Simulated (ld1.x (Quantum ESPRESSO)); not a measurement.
**Zn (Z = 30): TM pseudisation with revPBE, scalar-relativistic reference atom.**

ld1.x (Quantum ESPRESSO) 7.5 input, shortened:

```
&input
   title='Zn', zed=30., rel=1, dft='REVPBE', iswitch=3,
   config='[Ar] 3d10 4s2 4p0 4f-2'
 /
 &inputp
   pseudotype=2, tm=.true., lloc=-1, rcloc=1.05,
   nlcc=.false.
 /
4
3S  1  0   2.00   0.00  0.90  0.90  0.0
3P  2  1   6.00   0.00  0.60  0.60  0.0
3D  3  2  10.00   0.00  1.30  1.30  0.0
4F  4  3  -2.00   0.45  1.20  1.20  0.0
 &test
   configts(1)='3s2 3p6 3d10 4s2 4p0'
 /
```

Occupied shells without a wave of their own: 4s. They enter only through the test configuration that unscreens the potential.

All-electron outer shells of the reference configuration (revPBE, scalar-relativistic, ld1.x):

```csv
shell,level (eV),outermost node (bohr),outermost maximum (bohr)
2s,-1158.43,0.07,0.19
2p,-1003.92,–,0.15
3s,-129.27,0.28,0.59
3p,-83.39,0.25,0.59
3d,-10.08,–,0.57
4s,-5.90,0.85,2.09
4p,-1.09,0.92,3.12
```

(1) Estimate the cutoffs (Ry, on a coarse ladder) from which the occupation-weighted sum of valence levels, in a spherical-Bessel basis at the reference potential, stays within 10 and 1 mRy of its value at 400 Ry.

(2) Does the potential have ghost states?

(3) Tests: 3s2 3p6 3d10 4s1 4p0; 3s2 3p6 3d10 4s0 4p0; 3s2 3p6 3d9 4s0 4p0; 3s2 3p6 3d9 4s2 4p0; 3s2 3p6 3d9 4s2 4p1; 3s2 3p6 3d10 4s0 4p2; 3s2 3p6 3d8 4s0 4p0. Which has the largest error in its energy relative to the reference configuration, and how large is it?

Answers

(1) 230 Ry and over 300 Ry.

(2) No extra level below or beside the all-electron valence levels (s, p, d, f tested).

(3) 3s2 3p6 3d8 4s0 4p0, with +1051 meV (all-electron minus pseudo) on +130.15 eV.

The run behind this took 2.6 s of wall time on one thread (processor not recorded).
